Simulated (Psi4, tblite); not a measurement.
Interaction energy of ClF ··· C6H6 (SMILES FCl and c1ccccc1). Monomers: optimised at B3LYP-D3(BJ) (def2-TZVP), held rigid. Orientation: a higher rigid-body minimum at GFN2-xTB. R is the distance of the centres of mass, along which the second monomer moves.

Geometry at R = 3.28 Å (first 2 atoms: monomer A):
```
14

F      0.8205     0.0000     0.0000
Cl    -0.8205     0.0000     0.0000
C     -0.3750     1.1275    -3.2180
C      0.1543    -0.1560    -3.2922
C     -0.6875    -1.2597    -3.2121
C     -2.0577    -1.0807    -3.0579
C     -2.5870     0.2029    -2.9836
C     -1.7452     1.3065    -3.0637
H      0.2796     1.9873    -3.2803
H      1.2210    -0.2959    -3.4123
H     -0.2759    -2.2591    -3.2699
H     -2.7124    -1.9405    -2.9956
H     -3.6537     0.3428    -2.8636
H     -2.1569     2.3060    -3.0060
```

Levels: GFN2-xTB (tblite); SAPT0/jun-cc-pVDZ, frozen core (Psi4).

Interaction energies in kcal/mol; the last columns give the difference from SAPT0:

```tsv
R / Å	GFN2-xTB	SAPT0/jun-cc-pVDZ	GFN2-xTB − SAPT0/jun-cc-pVDZ
2.70	1.71	10.13	-8.42
2.90	-1.19	3.81	-5.00
3.10	-2.15	0.69	-2.84
3.28	-2.32	-0.60	-1.72
3.45	-2.25	-1.10	-1.14
3.66	-2.04	-1.24	-0.80
3.99	-1.63	-1.06	-0.56
4.27	-1.29	-0.85	-0.44
4.82	-0.76	-0.51	-0.25
5.52	-0.37	-0.28	-0.10
6.48	-0.14	-0.13	-0.01
7.77	-0.04	-0.06	0.02
```

GFN2-xTB is furthest from SAPT0/jun-cc-pVDZ at 2.70 (-8.42 kcal/mol, below); its mean absolute difference over the points is 1.78 kcal/mol.
